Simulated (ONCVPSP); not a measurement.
Before and after: ONCV potential for U (Z = 92)

- Element: U (Z = 92)
- Generator: ONCVPSP 4.0.1
- Type: optimised norm-conserving Vanderbilt (ONCV)
- Functional: LDA (Perdew-Zunger)
- Relativity: scalar-relativistic
- Frozen core: [Xe] 4f14 5d10
- Valence charge: 14
- Reference configuration: 5f3 6s2 6p6 6d1 7s0.5 (charge +1.5)
- Partial waves: 6s+7s: rc 2.40 bohr, ncon 4, nbas 7, qcut 6.6 1/bohr, 2 projectors; 6p: rc 2.20 bohr, ncon 4, nbas 8, qcut 5.7 1/bohr, 2 projectors, debl 1.8 Ha; 6d: rc 4.00 bohr, ncon 3, nbas 8, qcut 3.5 1/bohr, 1 projector; 5f: rc 1.25 bohr, ncon 4, nbas 7, qcut 8.7 1/bohr, 2 projectors, debl 1.7 Ha
- Local potential: polynomial inside 1.10 bohr (lpopt 4, dvloc0 2 Ha)
- Core correction: none

All-electron outer shells of the reference configuration (LDA (Perdew-Zunger), scalar-relativistic, ld1.x):

| shell | level (eV) | outermost node (bohr) | outermost maximum (bohr) |
| --- | --- | --- | --- |
| 5d | -108.55 | 0.43 | 0.80 |
| 6s | -57.66 | 0.78 | 1.35 |
| 6p | -32.90 | 0.89 | 1.61 |
| 5f | -12.99 | 0.44 | 1.07 |
| 7s | -12.34 | 1.74 | 3.25 |
| 6d | -11.19 | 1.07 | 2.32 |

Change: d: rc 2.76.

Cutoffs: the cutoffs (Ha) at which the residual kinetic energy of the hardest occupied pseudo-wave falls to 1 and 0.1 mHa per electron; they do not see the model core or the augmentation charge, which bear on the density cutoff. Errors are all-electron minus pseudo energies relative to the spin-unpolarised reference configuration.

Q: What does the change do?

A: The potential gets neither clearly harder nor softer (111 Ha and 132 Ha → 111 Ha and 132 Ha); both files keep a bound ghost (s); the lowest positive-energy flag moves from d at 13.7 eV to p at 49.4 eV; of the 4 tests that both files solve, the error grows in 2 and shrinks in 2 by more than 15 % and 0.3 meV (median size 4.1 → 3.0 meV).

```tsv
quantity	base	changed
cutoff, loose	111 Ha	111 Ha
cutoff, tight	132 Ha	132 Ha
loose cutoff by channel	s 13 Ha, p 12 Ha, d 4.0 Ha, f 111 Ha	s 13 Ha, p 12 Ha, d 4.7 Ha, f 111 Ha
bound ghosts	s	s
GHOST(+) flags under 300 eV	d at 13.7 eV, p at 49.4 eV	p at 49.4 eV
error for 5f3 6s2 6p6 6d1 7s2, meV [ΔE -12.40 eV]	+4.4	+7.1
error for 5f3 6s2 6p6 6d1 7s1, meV [ΔE -5.47 eV]	+2.3	+2.8
error for 5f3 6s2 6p6 6d1 7s0, meV [ΔE 6.87 eV]	-3.8	-3.1
error for 5f3 6s2 6p6 6d2 7s0, meV [ΔE -3.90 eV]	+7.1	-1.5
s: phases at 2.43 bohr within 0.05 rad from the reference energy up to (Ha; the scan ends near 5)	4.6	4.6
p: phases at 2.24 bohr within 0.05 rad from the reference energy up to (Ha; the scan ends near 5)	1.6	1.6
f: phases at 1.27 bohr within 0.05 rad from the reference energy up to (Ha; the scan ends near 5)	to the end of the scan	to the end of the scan
```

 A true bound ghost makes a file unfit for plane-wave use even where its test errors are small: the radial tests pick states by their node count and pass the ghost by.

The phases are scanned on a grid, which can step over a narrow ghost, so a range of agreement may be shorter than given.

Timing: of two timed runs behind this, the shorter needed 4 s of wall time and the longer 4.1 s, on one thread (processor not recorded).
